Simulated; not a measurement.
Final energies of Ru(O)4 in kcal/mol relative to the state "singlet", each level at its own relaxed geometry (unnamed code in def2-TZVP with def2 ECPs; open shells unrestricted; singlets unrestricted at PBE, unrestricted at r2SCAN, unrestricted at B3LYP (VWN5), unrestricted at PBE0). A few starts can't show that the lowest structure is among them.

The multiplicity alone is fixed; the levels may sit in different spatial states of the open shells.

The structure taken as zero, at PBE0/def2-TZVP with def2 ECPs:

```xyz
5

Ru     0.0000     0.0000     0.0000
O      1.1618     0.6604    -0.9901
O      0.7346    -0.8574     1.2213
O     -0.9703    -1.0190    -0.8869
O     -0.9260     1.2161     0.6558
```
Charge 0, spin multiplicity 1.

```tsv
state	ends at PBE0 as	PBE	r2SCAN	B3LYP (VWN5)	PBE0
singlet	bonds of the start, tetrahedral (Td)	0.0	0.0	0.0	0.0
quintet	bonds of the start, four-coordinate with largest angles of 121° and 119° (Cs)	95.1	84.4	71.5	70.7
triplet	bonds of the start, four-coordinate with largest angles of 121° and 112° (C2v)	48.1	42.1	33.8	33.1
```

Spin–orbit coupling is left out, which matters for heavy atoms.
